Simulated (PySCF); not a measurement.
# How methods differ on the ionisation energy of Rn

Rn [Rn] (1S) → Rn⁺ [Xe] 4f14 5d10 6s2 6p5 (2P), as a difference of total energies. Computed with PySCF 2.14 in x2c-QZVPPall, with the spin-free X2C one-electron Hamiltonian (Gaussian nucleus). Correlated levels: valence: [Xe] 4f14 5d10 frozen; valence and next inner shell: [Kr] 4d10 4f14 frozen. The calculations carry no spin-orbit coupling.

| method | ionisation energy (eV) |
| --- | --- |
| UHF | 10.753 |
| LDA | 11.925 |
| PBE | 11.610 |
| PBE0 | 11.666 |
| MP2 (valence) | 11.615 |
| SCS-MP2 (valence) | 11.570 |
| SCS-MP2 (valence and next inner shell) | 11.698 |

Task: Estimate what MP2 (valence and next inner shell) gives.

Result: 11.807 eV, closest to SCS-MP2 (valence and next inner shell) among the rows shown.

Task: Estimate what r2SCAN gives.

Result: 11.660 eV, closest to PBE0 among the rows shown.

A first-order spin-orbit estimate (lowest level to lowest level, LS coupling) adds -1.110 eV.

For comparison: 10.748 eV (measured; NIST Atomic Spectra Database, ionization energies).
